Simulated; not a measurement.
Values are calculated unless marked as measured or tabulated.
Task: Isoelectronic series with 16 electrons, each ion in its NIST ground configuration. Code: a radial shooting solver on a logarithmic mesh with Libxc functionals. Model: scalar-relativistic Kohn-Sham, PBEsol, spin-polarised, spherical densities, finite nucleus; open shells are filled with parallel spins first (spin-orbit coupling, left out, can overturn this in heavy ions); Fermi nuclear charge, rms radius of each element as measured or else 0.836 A^(1/3) + 0.57 fm. Total energies (hartree) and orbital eigenvalues (hartree):

ion,configuration,E (hartree),3p down,3p up,3s down,3s up
Cd32+,[Ne] 3s2 3p4,-4810.19861,-72.53826,-72.98810,-77.09569,-77.54089
Gd48+,[Ne] 3s2 3p4,-9050.8109,-153.9113,-154.5560,-163.7848,-164.4240
Hf56+,[Ne] 3s2 3p4,-11754.2242,-206.6193,-207.3643,-221.1655,-221.9067
Hg64+,[Ne] 3s2 3p4,-14893.4161,-267.7629,-268.6106,-289.2032,-290.0505
Ra72+,[Ne] 3s2 3p4,-18517.7612,-337.7312,-338.6848,-369.3077,-370.2655
Cm80+,[Ne] 3s2 3p4,-22695.4349,-416.9791,-418.0426,-463.4580,-464.5307
Rf88+,[Ne] 3s2 3p4,-27520.0876,-506.0367,-507.2154,-574.4501,-575.6412

Estimate the row of Ba40+ ([Ne] 3s2 3p4).

Result: E (hartree) -6745.6762; 3p down -109.3093; 3p up -109.8557; 3s down -116.0198; 3s up -116.5605.

Run times: 8 timed runs behind this took 0.11 to 0.13 s of wall time each (median 0.11 s), on one thread (processor not recorded).
